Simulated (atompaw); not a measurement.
# PBE PAW (atompaw) dataset for manganese (Mn), scalar-relativistic all-electron reference.

atompaw 4.2.0.5 input, output lines left out:

```
Mn 25
GGA-PBE scalarrelativistic loggrid 1500 logderivrange -8 5 326
4 4 3 0 0 0
4 0 1.5
4 1 0.5
3 2 5
0 0 0
c
c
v
v
c
v
v
v
2
1.40 1.35 1.30 0.85
n
n
y
3.05
n
custom polynom gramschmidtortho besselshape
3 0 troulliermartins
1.00
1.40
1.40
1.40
1.40
1.15
```

What the tests gave:

```
Cutoffs needed                                           : 70 Ry and 120 Ry (the cutoffs (Ry, on a coarse ladder) from which the occupation-weighted sum of valence levels, in a spherical-Bessel basis at the reference potential, stays within 10 and 1 mRy of its value at 400 Ry)
Ghost test                                               : no extra level below or beside the all-electron valence levels (s, p, d, f tested) (spherical-Bessel basis up to 400 Ry, 20 bohr box)
Lowest eigenvalue of the overlap operator                : 0.58 (s channel)
Overlap eigenvalues printed by atompaw (projector basis) : 0.695, 2.17, 3.63, 3.91, 9.98, 1.88e+03
Share of each valence orbital outside the PAW sphere     : 3s 6 %, 4s 96 %, 3p 10 %, 4p 98 %, 3d 30 %
```

Generation and tests took about 9.7 s on one core of a shared server CPU.
